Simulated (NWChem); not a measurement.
```json
[
 {"": "A", "SMILES": "O[Si@@H](F)[SiH2]Cl", "formula": "Si2H4OClF", "geometry optimised at": "PBE0/def2-SVP"},
 {"": "B", "SMILES": "F[SiH2]O[SiH2]Cl", "formula": "Si2H4OClF", "geometry optimised at": "PBE0/def2-SVP"},
 {"": "C", "SMILES": "[SiH]1(O)OCO1", "formula": "CH4O3Si", "geometry optimised at": "PBE0/def2-SVP"},
 {"": "D", "SMILES": "O[Si@](F)([SiH3])Cl", "formula": "Si2H4OClF", "geometry optimised at": "PBE0/def2-SVP"}
]
```

**Question.** Rank by solvation free energy in water, lowest first, as NWChem gives it at PBE0/def2-SVP with SMD on gas-phase geometries. Flexible species stand in one conformer each, which need not be the lowest.

**Answer.** C (-8.2 kcal/mol), A (-3.5 kcal/mol), D (-2.8 kcal/mol), B (1.1 kcal/mol)
